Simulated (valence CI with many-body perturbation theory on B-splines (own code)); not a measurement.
E1 line list for Md LXXI

Level of theory: relativistic CI+MBPT: three valence electrons over a frozen Dirac-Fock core [Ar] 3d10, a basis of 11 s, 11 p, 10 d, 8 f, 5 g, 2 h functions for each j, with the one-electron correlation potential Σ1 (screened to all orders), the two-electron term Σ2, the three-electron term Σ3, Breit, model QED; selected single and double excitations, second order for the rest, scaled by the run's own slope (own B-spline code, finite nucleus).

No measured spectrum was set against this ion. As an estimate, large intervals hold to a few tenths of a per cent, small ones and those within an open d or f shell to about a per cent.

Lines 101 to 150 of 573 in falling wavelength, among levels below 2284.0 eV, chosen from the strongest by gf and those to the six lowest levels. Wavelengths and rates use the calculated energies. Electric multipoles are in the length gauge, E1 and E2 with the static RPA response of the core. Weak lines are less certain than strong ones. Lines between different terms over intervals too small for the method are left out, as are lines whose strength nearly cancels. Where a level lies close to another of its J and parity, the split of strength between their lines is uncertain. The highest levels of a list are the least certain.

Levels are named by their leading jj configuration (3d3/2^4 stands for four electrons in 3d with j = 3/2), which in mixed levels can hold well under half, so a name can repeat and another be missing. Letters in brackets count levels of one name in rising energy.

```csv
λ vac (nm),Upper,Lower,A (s⁻¹),log gf,Branch %
4.106,(4s 4d3/2 4f7/2) J=5/2 [a],(4s 4d3/2 4d5/2) J=3/2 [a],3.79e+11,-0.24,3.5
4.103,(4p1/2 4p3/2 4f7/2) J=5/2 [a],(4p1/2 4p3/2 4d5/2) J=3/2 [a],4.48e+11,-0.17,6.4
4.102,(4s 4d5/2 4f7/2) J=9/2 [b],(4s 4d5/2^2) J=7/2,1.41e+12,0.55,57.0
4.101,(4s 4d5/2 4f7/2) J=7/2 [b],(4s 4d5/2^2) J=5/2,6.67e+11,0.13,29.9
4.094,(4s 4d3/2 4f7/2) J=7/2 [a],(4s 4d3/2 4d5/2) J=5/2 [a],3.37e+11,-0.17,3.2
4.088,(4s 4d3/2 4f7/2) J=9/2 [b],(4s 4d3/2 4d5/2) J=7/2 [b],3.48e+11,-0.06,3.2
4.072,(4s 4p3/2 4f7/2) J=9/2 [b],(4s 4p3/2 4d5/2) J=7/2 [b],4.17e+11,0.02,4.1
4.062,(4s 4p3/2 4f5/2) J=7/2 [b],(4s 4p3/2 4d5/2) J=5/2 [a],1.25e+11,-0.61,1.3
4.049,(4s 4d3/2 4f7/2) J=9/2 [a],(4s 4d3/2 4d5/2) J=7/2 [a],3.28e+11,-0.09,2.9
4.048,(4s 4p3/2 4f7/2) J=3/2,(4s 4p3/2 4d5/2) J=3/2 [a],2.76e+11,-0.57,21.1
4.042,(4s 4d5/2 4f7/2) J=11/2 [b],(4s 4d5/2^2) J=9/2,1.14e+12,0.53,49.7
4.029,(4s 4p3/2 4f7/2) J=5/2 [a],(4s 4p3/2 4d5/2) J=5/2 [a],2.04e+11,-0.53,9.2
4.016,(4p1/2 4p3/2 4f7/2) J=11/2,(4p1/2 4p3/2 4d5/2) J=9/2,4.88e+11,0.15,9.3
4.006,(4s 4d3/2 4f7/2) J=11/2,(4s 4d3/2 4d5/2) J=9/2,3.13e+11,-0.04,2.8
4.001,(4p1/2 4p3/2 4f7/2) J=9/2 [a],(4p1/2 4p3/2 4d5/2) J=7/2 [a],6.18e+11,0.17,7.9
3.995,(4p1/2 4p3/2 4f7/2) J=9/2 [b],(4p1/2 4p3/2 4d5/2) J=9/2,1.45e+11,-0.46,2.9
3.968,(4s 4p3/2 4f7/2) J=11/2,(4s 4p3/2 4d5/2) J=9/2,6.07e+11,0.24,99.9
3.955,(4p1/2 4p3/2 4f7/2) J=5/2 [b],(4p1/2 4p3/2 4d5/2) J=5/2 [a],2.04e+11,-0.54,2.7
3.950,(4p1/2 4p3/2 4f7/2) J=7/2 [b],(4p1/2 4p3/2 4d5/2) J=7/2 [a],1.27e+11,-0.62,1.5
3.914,(4s 4p3/2 4f7/2) J=9/2 [b],(4s 4p3/2 4d5/2) J=7/2 [a],2.33e+11,-0.27,2.3
3.890,(4s 4p3/2 4f7/2) J=9/2 [a],(4s 4p3/2 4d5/2) J=9/2,1.98e+11,-0.35,11.3
3.703,(4s 4p1/2 4d5/2) J=5/2 [a],(4s 4p1/2 4p3/2) J=3/2 [b],1.43e+10,-1.75,1.1
3.682,(4s 4d5/2 4f5/2) J=11/2,(4s 4p3/2 4f7/2) J=9/2 [a],2.55e+11,-0.21,10.4
3.663,(4s 4d3/2 4d5/2) J=7/2 [b],(4s 4p3/2 4d3/2) J=5/2 [b],1.71e+11,-0.56,1.4
3.661,(4s 4d5/2 4f7/2) J=5/2 [a],(4s 4p3/2 4f7/2) J=5/2 [b],3.83e+11,-0.34,19.3
3.651,(4s 4p3/2 4d5/2) J=3/2 [a],(4s 4p3/2^2) J=3/2,4.75e+11,-0.42,18.1
3.641,(4s 4d5/2^2) J=5/2,(4s 4p3/2 4d5/2) J=3/2 [b],5.43e+11,-0.19,16.9
3.635,(4s 4d5/2 4f7/2) J=7/2 [a],(4s 4p3/2 4f7/2) J=7/2 [b],4.27e+11,-0.17,23.8
3.632,(4s 4d5/2 4f7/2) J=11/2 [a],(4s 4p3/2 4f7/2) J=9/2 [b],8.71e+11,0.32,61.4
3.606,(4p1/2 4d3/2 4d5/2) J=7/2 [a],(4p1/2 4p3/2 4d3/2) J=7/2,2.36e+11,-0.44,14.7
3.591,(4s 4d5/2 4f5/2) J=9/2 [b],(4s 4p3/2 4f5/2) J=7/2 [b],1.37e+12,0.42,48.0
3.587,(4p1/2 4d5/2^2) J=3/2,(4p1/2 4p3/2 4d5/2) J=1/2,6.89e+11,-0.27,25.5
3.583,(4s 4d3/2 4d5/2) J=5/2 [b],(4s 4p3/2 4d3/2) J=5/2 [b],3.59e+11,-0.38,2.8
3.582,(4s 4d5/2^2) J=3/2,(4s 4p3/2 4d5/2) J=5/2 [b],3.44e+11,-0.58,10.5
3.580,(4s 4d5/2^2) J=9/2,(4s 4p3/2 4d5/2) J=7/2 [b],8.46e+11,0.21,25.9
3.578,(4p1/2 4d3/2 4d5/2) J=9/2,(4p1/2 4p3/2 4d3/2) J=7/2,1.98e+11,-0.42,14.6
3.574,(4s 4d5/2 4f5/2) J=5/2 [b],(4s 4p3/2 4f5/2) J=3/2 [b],5.02e+11,-0.24,19.4
3.574,(4p1/2 4d5/2^2) J=5/2,(4p1/2 4p3/2 4d5/2) J=3/2 [b],6.99e+11,-0.10,26.7
3.573,(4s 4d5/2^2) J=7/2,(4s 4p3/2 4d5/2) J=5/2 [b],2.20e+12,0.53,57.2
3.558,(4p1/2 4d3/2 4d5/2) J=5/2 [b],(4p1/2 4p3/2 4d3/2) J=5/2 [b],2.62e+11,-0.52,2.5
3.556,(4s 4d5/2 4f7/2) J=11/2 [b],(4s 4p3/2 4f7/2) J=9/2 [b],1.77e+11,-0.40,7.7
3.555,(4s 4d3/2 4d5/2) J=7/2 [a],(4s 4p3/2 4d3/2) J=7/2,2.05e+11,-0.51,2.8
3.554,(4p1/2 4d5/2^2) J=7/2,(4p1/2 4p3/2 4d5/2) J=5/2 [b],2.16e+12,0.52,67.3
3.548,(4p1/2 4d5/2^2) J=9/2,(4p1/2 4p3/2 4d5/2) J=7/2 [b],1.85e+12,0.54,69.9
3.547,(4s 4d5/2 4f7/2) J=9/2 [a],(4s 4p3/2 4f5/2) J=7/2 [b],2.55e+11,-0.32,14.6
3.546,(4s 4d5/2 4f5/2) J=3/2 [b],(4s 4p3/2 4f5/2) J=3/2 [b],4.48e+11,-0.47,17.2
3.545,(4s 4d5/2 4f5/2) J=7/2 [b],(4s 4p3/2 4f5/2) J=5/2 [b],1.00e+12,0.18,36.2
3.544,(4p1/2 4d3/2 4f5/2) J=3/2,(4p1/2 4d3/2^2) J=3/2,2.88e+11,-0.66,14.6
3.533,(4s 4d5/2^2) J=3/2,(4s 4p3/2 4d5/2) J=3/2 [b],6.35e+11,-0.32,19.5
3.522,(4s 4d5/2 4f7/2) J=7/2 [b],(4s 4p3/2 4f7/2) J=7/2 [b],3.88e+11,-0.24,17.4
```

**Question.** How does gf follow from A for the line at 3.606 nm?

**Answer.** gf = 1.4992 × (2J+1)_upper × A / σ², with σ = 2773468 cm⁻¹ and 2J+1 = 8: gf = 0.367.

The calculation behind this took 3 min on one thread of Arm Neoverse N1. The host was shared with other jobs.
